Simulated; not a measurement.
Consider the redistribution: `[GeH3][Te][GeH3]` + `BN(C)C` → `B[N](C)[GeH3]` + `C[Te][GeH3]`.

Computed with an electronic-structure code on PBE0-D4/def2-TZVP structures; ΔE is electronic, products minus reactants. CCSD(T)/CBS adds triple-zeta CCSD(T) − MP2 to the extrapolated MP2 energy (def2 sets, frozen cores). Functionals use def2-TZVPP. Elements past krypton have def2 core potentials. For Ge, Te outer-core shells are correlated without core-valence functions, which leaves a few kJ/mol of doubt a bond. Scalar relativity is left out up to krypton.

CCSD(T)/CBS gives +10.3 kcal/mol.

Task: Another level gave +11.5 kcal/mol. Which?
A. RPA@PBE/def2-TZVPP
B. B97M-V/def2-TZVPP
C. PBE/def2-TZVPP
D. ωB97M-V/def2-TZVPP

Result: D. ωB97M-V 11.5, B97M-V 10.2, PBE 13.0, RPA@PBE/def2-TZVPP 8.7 kcal/mol.

Largest T1 diagnostic among the species: 0.013.

From BLYP to BHLYP (50 % exact exchange), in def2-TZVPP and without D4, ΔE moves by +1.3 kcal/mol. Leaving LDA and LC-ωPBE aside and taking each functional with its dispersion term where it has one, the values, not all of them listed here, spread over 3.4 kcal/mol, from B97M-V to HSE06-D4. LDA lies +1.7 kcal/mol from PBE without D4. At CCSD(T), def2-SVP lies +4.9 kcal/mol from the extrapolated value and def2-TZVPP −0.5 kcal/mol.

CCSD(T)/CBS has its own doubt, a few kJ/mol and more with outer-core shells, so smaller differences from it don't rank the levels.

Wall times of runs on species here (9 to 12 atoms): HSE06-D4/def2-TZVPP single point, 2.6 s on 4 threads; CCSD(T)/def2-TZVPP single point (4 runs), 3.3 s to 3.8 min each on 2 to 4 threads, plus one NVIDIA H100 GPU for one of the runs. They ran on AMD EPYC 7R13 or Arm Neoverse V2 (where recorded). Some hosts and some GPUs were shared with other jobs. The program was a development build.
